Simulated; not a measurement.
Values are calculated unless marked as measured or tabulated.
Ionisation ladder of dubnium, from Db V to Db XIV. Each ion is in the ground configuration listed by NIST, and IE = E(next ion) - E(this ion). Level of theory: non-relativistic Kohn-Sham, PBE, spin-polarised, spherical densities, point nucleus; open shells are filled with parallel spins first (spin-orbit coupling, left out, can overturn this in heavy ions); relativity is left out, which matters for an element this heavy (a radial shooting solver on a logarithmic mesh with Libxc functionals).

| species | configuration | E (hartree) | IE, Delta-SCF (eV) | IE, NIST (eV) | kind | error (eV) |
|---|---|---|---|---|---|---|
| Db V | [Rn] 5f14 6d1 | -35127.7519 | 45.800 | 43 | theory | +2.800 |
| Db VI | [Rn] 5f14 | -35126.0688 | 99.681 | 86 | theory | +13.681 |
| Db VII | [Rn] 5f13 | -35122.4056 | 121.25 | 99 | theory | +22.3 |
| Db VIII | [Rn] 5f12 | -35117.9499 | 143.70 | 126 | theory | +17.7 |
| Db IX | [Rn] 5f11 | -35112.6689 | 166.98 | 145 | theory | +21.9 |
| Db X | [Rn] 5f10 | -35106.5323 | 191.03 | 172 | theory | +19.0 |
| Db XI | [Rn] 5f9 | -35099.5120 | 215.80 | 196 | theory | +19.8 |
| Db XII | [Rn] 5f8 | -35091.5814 | 241.24 | 221 | theory | +20.3 |
| Db XIII | [Rn] 5f7 | -35082.7160 | 274.00 | 254 | theory | +20.0 |
| Db XIV | [Rn] 5f6 | -35072.6468 | 301.19 | 274 | theory | +27.2 |

Reference values: NIST Atomic Spectra Database (exp. = measured, semi-emp. = semi-empirical, theory = theoretical value adopted there). The ionisation energy per charge of the ion left behind rises most, in proportion, at Db VI ([Rn] 5f14), from 9.160 to 16.613 eV. Relativity is left out here, which matters for elements this heavy. Open shells are spherical and high-spin; term and fine-structure splittings are not resolved.

Cost: 11 timed runs behind this needed 0.26 to 3.7 s of wall time each (median 0.27 s), on one thread (processor not recorded).
